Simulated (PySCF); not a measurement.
Molecule: 1,1-Dichloro-2,2,2-Trifluoroethane (FC(F)(F)C(Cl)Cl, C2HCl2F3).

Structure with atom numbers: `[F:1][C:2]([F:3])([F:4])[CH:5]([Cl:6])[Cl:7]` (H(Xn): hydrogen on atom n).

Spin–spin couplings on one PBE0-D3(BJ)/def2-SVP geometry, PySCF 2.14.0 with density-fitted response routines, gas phase, non-relativistic, equivalent pairs averaged; isotopes 13C, 1H, 19F; basis pcJ-1.

Question: How do the couplings (Hz) change with the functional? Times are CPU seconds on shared hosts with different chips, so compare them loosely.

Answer: 
```
functional  functions  1J(C5,H(C5))  1J(F1,C2)  1J(C2,C5)  2J(F1,F3)  2J(F1,C5)  2J(C2,H(C5))  3J(F1,H(C5))  core-s
        HF        207         226.7     -206.0      118.8      245.1       51.1         -12.9           6.2      34
       LDA        207         145.0     -363.4       58.5      -21.8       38.1          -0.9           3.7      18
       PBE        207         170.8     -378.2       70.8       -0.5       42.6          -1.3           4.1      29
       KT2        207         184.7     -389.7       61.0      -44.3       34.6          -1.4           3.1      32
     B3LYP        207         185.8     -347.2       79.0       54.8       43.9          -2.3           5.0      38
      PBE0        207         176.5     -340.0       77.1       64.1       43.3          -3.0           4.8      46
     B97-2        207         168.2     -337.4       75.6       43.8       41.2          -2.6           4.5      46
 BHandHLYP        207         199.2     -297.6       90.3      129.2       46.5          -4.5           5.9      36
 CAM-B3LYP        207         182.8     -331.5       79.3       66.7       44.0          -3.0           5.0      40
```
